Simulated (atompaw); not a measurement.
## astatine (At): one change to a PAW (atompaw) potential, before and after

- Element: astatine
- Generator: atompaw 4.2.0.5
- Type: PAW
- Functional: PBE
- Relativity: non-relativistic
- Frozen core: [Xe] 4f14
- Valence charge: 17
- Reference configuration: 5d10 6s2 6p5
- Partial waves: 6s (bound): rc 2.15 bohr; 6s channel at 3.5 Ry: rc 2.15 bohr; 6p (bound): rc 2.15 bohr; 6p channel at 4.65 Ry: rc 2.15 bohr; 5d (bound): rc 1.15 bohr; 5d channel at -1.45 Ry: rc 1.15 bohr
- Local potential: bessel scheme, radius 1.75 bohr
- Core correction: smooth core density matched at 2.00 bohr
- Augmentation charge: besselshape compensation charge, radius 1.70 bohr; PAW radius 2.15 bohr; waves and projectors: custom polynom gramschmidtortho

Change: scalar-relativistic.

Cutoffs: the cutoffs (Ry, on a coarse ladder) from which the occupation-weighted sum of valence levels, in a spherical-Bessel basis at the reference potential, stays within 10 and 1 mRy of its value at 400 Ry; they do not see the model core or the augmentation charge, which bear on the density cutoff.

Problem. What does the change do?

Solution. The potential gets neither clearly harder nor softer (90 Ry and 120 Ry → 90 Ry and 120 Ry); the bound ghost in s disappears.

| quantity | base | changed |
| --- | --- | --- |
| cutoff, loose | 90 Ry | 90 Ry |
| cutoff, tight | 120 Ry | 120 Ry |
| loose cutoff by channel (10 mRy a level) | s 8 Ry, p 10 Ry, d 50 Ry | s 6 Ry, p 6 Ry, d 50 Ry |
| bound ghosts | s | none |
| s: phases at 2.15 bohr within 0.05 rad from the reference energy up to (Ry; the scan ends near 5) | to the end of the scan | to the end of the scan |
| p: phases at 2.15 bohr within 0.05 rad from the reference energy up to (Ry; the scan ends near 5) | to the end of the scan | to the end of the scan |
| d: phases at 2.15 bohr within 0.05 rad from the reference energy up to (Ry; the scan ends near 5) | to the end of the scan | to the end of the scan |
| lowest overlap eigenvalue by channel | s 0.05, p 0.19, d 0.96 | s 0.06, p 0.20, d 0.97 |

 A true bound ghost makes a file unfit for plane-wave use even where its test errors are small: the radial tests pick states by their node count and pass the ghost by. The cutoffs see the waves, projectors and local potential, not the compensation charge or the core.

Of two timed runs behind this, the shorter took 0.7 s of wall time and the longer 6.3 s, on one thread (processor not recorded).
